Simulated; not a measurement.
Reactions of C2H5BSe, SMILES `C=CB[SeH]`.

Computed with an electronic-structure code on PBE0-D4/def2-TZVP structures; ΔE is electronic, products minus reactants. CCSD(T)/CBS adds triple-zeta CCSD(T) − MP2 to the extrapolated MP2 energy (def2 sets, frozen cores). This one scheme is used for every species, atoms too. Open shells (•) are unrestricted, without spin–orbit coupling. Spin–orbit coupling would lower the free atoms: a little for B, C; clearly for Se. Elements past krypton have def2 core potentials. For Ge, I, Se outer-core shells are correlated without core-valence functions, so the limit isn't a true one: a few kJ/mol of doubt a bond, and 10 to 20 or more in all where bonds break to atoms. Scalar relativity is left out up to krypton. One conformer a species, not always the lowest.

(1) Order these by ΔE at CCSD(T)/CBS, lowest first. (Estimate.)
A. `C=CB[SeH]` + `[OH][GeH3]` → `[OH][GeH2][SeH]` + `BC=C`
B. `C=CB[SeH]` + HI → `C=CBI` + H₂Se
C. `C=CB[SeH]` → B• + 2 C• + 5 H• + Se•
D. `C=CB[SeH]` + `OCO` → `OCOB[SeH]` + `C=C`
E. `C=CB[SeH]` + `C#CB(C)F` → `C=CBB(C)F` + `C#C[SeH]`
F. `C=CB[SeH]` + `BC#C` → `C#C[SeH]` + `BBC=C`
G. `C=CB[SeH]` + `CC1(F)CO1` → `FB[SeH]` + `C=CC1(C)CO1`

Largest T1 diagnostic: 0.014, for `BC#C`.

Answers

(1) G (-1.31 eV), D (-0.88 eV), B (+0.10 eV), A (+0.25 eV), F (+2.08 eV), E (+2.19 eV), C (+35.15 eV).

Wall times of runs on species here (2 to 14 atoms): PBE0-D4/def2-TZVP relaxation (18 runs), 2 to 76 s each; PBE0-D4/def2-TZVP vibrational analysis (13 runs), 3.6 s to 2.4 min each. They ran on 2 to 4 threads of various AMD EPYC, Arm Neoverse and Intel Xeon processors (where recorded). Some hosts were shared, and the program was a development build.
